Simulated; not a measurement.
CH4FO2Si, SMILES `[CH2][Si](O)(O)F` radical at its PBE0-D4/def2-TZVP geometry, where that method's forces vanish. Charge 0, multiplicity 2.

```json
{"atom": "C1", "x (Å)": "0.839", "y (Å)": "0.277", "z (Å)": "-1.238"}
{"atom": "Si2", "x (Å)": "-0.262", "y (Å)": "-0.207", "z (Å)": "0.132"}
{"atom": "O3", "x (Å)": "-1.626", "y (Å)": "0.669", "z (Å)": "0.054"}
{"atom": "O4", "x (Å)": "0.350", "y (Å)": "0.013", "z (Å)": "1.632"}
{"atom": "F5", "x (Å)": "-0.559", "y (Å)": "-1.767", "z (Å)": "-0.035"}
{"atom": "H6", "x (Å)": "1.325", "y (Å)": "-0.449", "z (Å)": "-1.880"}
{"atom": "H7", "x (Å)": "1.063", "y (Å)": "1.315", "z (Å)": "-1.459"}
{"atom": "H8", "x (Å)": "-2.150", "y (Å)": "0.745", "z (Å)": "0.854"}
{"atom": "H9", "x (Å)": "1.021", "y (Å)": "-0.597", "z (Å)": "1.941"}
```

(1) For each bond, give half the difference of the two atoms' forces along it (eV/Å; positive pushes the atoms apart) under PBE-D4, r2SCAN-D4, B3LYP-D4, ωB97M-V in def2-TZVPP. (Estimate.)

## Answers

(1) Computed: 
```tsv
bond	length (Å)	PBE-D4	r2SCAN-D4	B3LYP-D4	ωB97M-V
C1–Si2	1.822	-0.21	-0.02	-0.03	-0.02
C1–H6	1.085	0.13	-0.01	-0.07	-0.09
C1–H7	1.085	0.11	-0.02	-0.07	-0.08
Si2–O3	1.623	0.24	0.04	0.08	0.08
Si2–O4	1.635	0.26	0.05	0.11	0.08
Si2–F5	1.597	0.42	0.03	0.15	0.11
O3–H8	0.959	0.32	0.01	-0.02	-0.07
O4–H9	0.958	0.31	0.01	-0.02	-0.06
```

B3LYP here is the variant with VWN-RPA as its local correlation; programs differ in this.

Wall times of runs on this molecule (9 atoms): PBE-D4/def2-TZVPP single point, 2.8 s; PBE0-D4/def2-TZVPP single point, 3.4 s; r2SCAN-D4/def2-TZVPP single point, 6 s; B97M-V/def2-TZVPP single point, 9.5 s; PBE0-D4/def2-TZVP relaxation, 44 s; PBE0-D4/def2-TZVP vibrational analysis, 1.8 min. They ran on 4 threads of Arm Neoverse V2. The hosts were shared, so the times are rough. The program was a development build.
